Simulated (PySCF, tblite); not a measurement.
Isomers of C8H6F (doublet state), one GFN2-xTB conformer each. Single-point energies are computed at B3LYP/pcH-1 (PySCF, gas phase, no added dispersion term), electronic only. GFN2-xTB treats the open shell by occupation alone, and not every SCF solution was tested for stability.

```tsv
SMILES	GFN2-xTB relative energy (kJ/mol)
C#CC(=C)/C=C(\F)[C]=C	189.7
FC1=C[C@@H]2[C@@H]3C=C[C]1[C@H]23	0.0
FC1=C[C]2[C@H]3[C@@H]1C=C[C@@H]23	19.3
FC1=[C][C@@H]2[C@@H]3C=C[C@H]1[C@H]23	46.1
FC1=C[C@@H]2[C@@H]3[C]=C[C@H]1[C@@H]32	43.4
FC1=C[C@@H]2[C]3C=C[C@H]1[C@@H]32	23.4
```

Conformers: `[CH:1]#[C:2][C:3](=[CH2:4])/[CH:5]=[C:6](\[F:7])[C:8]=[CH2:9]` (doublet state) with C2–C3–C5–C6 0°; `[F:1][C:2]1=[CH:3][C@@H:4]2[C@@H:5]3[CH:6]=[CH:7][C:8]1[C@H:9]23` (doublet state) with C2–C3–C4–C5 54°, C3–C4–C5–C6 0°, C4–C5–C6–C7 -54°, C6–C7–C8–C9 -17°; `[F:1][C:2]1=[CH:3][C:4]2[C@H:5]3[C@@H:6]1[CH:7]=[CH:8][C@@H:9]23` (doublet state) with C2–C3–C4–C5 -7°, C3–C4–C5–C6 19°, C4–C5–C6–C7 80°, C5–C6–C7–C8 -15°; `[F:1][C:2]1=[C:3][C@@H:4]2[C@@H:5]3[CH:6]=[CH:7][C@H:8]1[C@H:9]23` (doublet state) with C2–C3–C4–C5 54°, C3–C4–C5–C6 0°, C4–C5–C6–C7 -56°, C6–C7–C8–C9 -16°; `[F:1][C:2]1=[CH:3][C@@H:4]2[C@@H:5]3[C:6]=[CH:7][C@H:8]1[C@H:9]23` (doublet state) with C2–C3–C4–C5 57°, C3–C4–C5–C6 -2°, C4–C5–C6–C7 -53°, C6–C7–C8–C9 -13°; `[F:1][C:2]1=[CH:3][C@@H:4]2[C:5]3[CH:6]=[CH:7][C@H:8]1[C@H:9]23` (doublet state) with C2–C3–C4–C5 57°, C3–C4–C5–C6 0°, C4–C5–C6–C7 -60°, C6–C7–C8–C9 -19°.

Question: What does B3LYP/pcH-1 give for the same structures?

Answer: 
```json
{"SMILES": "FC1=C[C@@H]2[C@@H]3C=C[C]1[C@H]23", "B3LYP/pcH-1 E (Eh)": "-408.16431", "B3LYP/pcH-1 (kJ/mol)": "0.0", "GFN2-xTB (kJ/mol)": "0.0", "point group": "C1"}
{"SMILES": "FC1=C[C]2[C@H]3[C@@H]1C=C[C@@H]23", "B3LYP/pcH-1 E (Eh)": "-408.15206", "B3LYP/pcH-1 (kJ/mol)": "32.2", "GFN2-xTB (kJ/mol)": "19.3", "point group": "C1"}
{"SMILES": "FC1=C[C@@H]2[C]3C=C[C@H]1[C@@H]32", "B3LYP/pcH-1 E (Eh)": "-408.15042", "B3LYP/pcH-1 (kJ/mol)": "36.5", "GFN2-xTB (kJ/mol)": "23.4", "point group": "C1"}
{"SMILES": "FC1=C[C@@H]2[C@@H]3[C]=C[C@H]1[C@@H]32", "B3LYP/pcH-1 E (Eh)": "-408.14311", "B3LYP/pcH-1 (kJ/mol)": "55.7", "GFN2-xTB (kJ/mol)": "43.4", "point group": "C1"}
{"SMILES": "C#CC(=C)/C=C(\\F)[C]=C", "B3LYP/pcH-1 E (Eh)": "-408.13968", "B3LYP/pcH-1 (kJ/mol)": "64.7", "GFN2-xTB (kJ/mol)": "189.7", "point group": "Cs"}
{"SMILES": "FC1=[C][C@@H]2[C@@H]3C=C[C@H]1[C@H]23", "B3LYP/pcH-1 E (Eh)": "-408.13940", "B3LYP/pcH-1 (kJ/mol)": "65.4", "GFN2-xTB (kJ/mol)": "46.1", "point group": "C1"}
```

Both levels put the same isomer lowest; measured from each level's own lowest isomer, the values differ by up to 125.0 kJ/mol (C#CC(=C)/C=C(\F)[C]=C: 189.7 against 64.7). Neighbours under 21 kJ/mol apart (FC1=C[C]2[C@H]3[C@@H]1C=C[C@@H]23 and FC1=C[C@@H]2[C]3C=C[C@H]1[C@@H]32; FC1=C[C@@H]2[C]3C=C[C@H]1[C@@H]32 and FC1=C[C@@H]2[C@@H]3[C]=C[C@H]1[C@@H]32; FC1=C[C@@H]2[C@@H]3[C]=C[C@H]1[C@@H]32 and C#CC(=C)/C=C(\F)[C]=C; C#CC(=C)/C=C(\F)[C]=C and FC1=[C][C@@H]2[C@@H]3C=C[C@H]1[C@H]23) can change places with a better method, another conformer or zero-point energy.

Question: What happens when harmonic zero-point energies from GFN2-xTB frequencies are added?

Answer: 
```csv
SMILES,ZPE (kJ/mol),electronic (kJ/mol),with ZPE (kJ/mol)
FC1=C[C@@H]2[C@@H]3C=C[C]1[C@H]23,290.6,0.0,0.0
FC1=C[C]2[C@H]3[C@@H]1C=C[C@@H]23,290.8,32.2,32.3
FC1=C[C@@H]2[C]3C=C[C@H]1[C@@H]32,290.6,36.5,36.5
FC1=C[C@@H]2[C@@H]3[C]=C[C@H]1[C@@H]32,291.4,55.7,56.4
C#CC(=C)/C=C(\F)[C]=C,268.8,64.7,42.8
FC1=[C][C@@H]2[C@@H]3C=C[C@H]1[C@H]23,291.6,65.4,66.4
```

The zero-point energies span 22.8 kJ/mol. The lowest isomer stays, but the order above it changes.

Wall time of the runs with 15 atoms in the input: PySCF (6 runs), 84 s to 2.9 min each. They ran on one thread of various Arm Neoverse and Intel Xeon processors. The hosts were shared with other jobs, which can slow a run.
